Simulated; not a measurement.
Gas-phase electronic energies from the program, PBE0-D4/def2-TZVP geometries. CBS: MP2 limit from def2 TZ/QZ plus the TZ coupled-cluster correction, frozen cores. This one scheme is used for every species. Functionals use def2-TZVPP. B3LYP here is the variant with VWN-RPA as its local correlation; programs differ in this. Each species was taken in one conformer, which may not be the lowest.

Consider the redistribution: `C[O][Al]([CH3])[F]` + `CB(O)CN` → `C[O][Al]([OH])[F]` + `CB(C)CN`.

| level | ΔE (eV) |
| --- | --- |
| PBE-D4 | 0.18 |
| PBE0 | 0.15 |
| B3LYP | 0.14 |
| CCSD/CBS(def2) | 0.05 |

Q: What does CCSD(T)/CBS give? (Estimate.)

A: Computed: +0.07 eV. The listed levels differ from it by 0.11, 0.08, 0.07, -0.02 eV.

Largest T1 diagnostic among the species: 0.012.

From PBE to PBE0 (25 % exact exchange), in def2-TZVPP and without D4, ΔE moves by −0.04 eV.

CCSD(T)/CBS has its own doubt, a few kJ/mol and more with outer-core shells, so smaller differences from it don't rank the levels.

Wall times of runs on species here: PBE0-D4/def2-TZVP vibrational analysis (3 runs), 1.7 to 4 min each. They ran on 2 to 4 threads of Arm Neoverse V2 (where recorded). Some shared hosts; development build.
